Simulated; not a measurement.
Results of a calculation; reference values are marked as such.
These are the eigenvalues of the occupied orbitals of an atom or ion with whole-number occupations (hartree). Code: a radial shooting solver on a logarithmic mesh with Libxc functionals. Model: scalar-relativistic Kohn-Sham, PBEsol, spin-unpolarised, spherical densities, finite nucleus; Fermi nuclear charge, rms radius of each element as measured or else 0.836 A^(1/3) + 0.57 fm.

| orbital | eigenvalue |
|---|---|
| 1s | -3425.085 |
| 2s | -618.9311 |
| 2p | -528.3808 |
| 3s | -150.8335 |
| 3p | -125.0405 |
| 3d | -99.46275 |
| 4s | -35.68219 |
| 4p | -27.22683 |
| 4d | -17.66832 |
| 4f | -7.17138 |
| 5s | -7.07438 |
| 5p | -4.63476 |
| 5d | -1.88421 |
| 6s | -1.07783 |
| 6p | -0.57327 |

Which element is it, and in what charge state? The configuration may be excited.

Answer. Z = 84, polonium, charge +1: Po+ in [Xe] 4f14 5d8 6s2 6p5. The list shows which subshells hold electrons but not how many an open one holds; the 1s level, -3425.1 hartree, gives Z - s = 82.8 by -(Z - s)^2/2, which with screening and relativity narrows Z to a few neighbours, and the depths of the outer levels then fix element, charge and occupations together.

The calculation behind this took 0.16 s of wall time on one thread (processor not recorded).
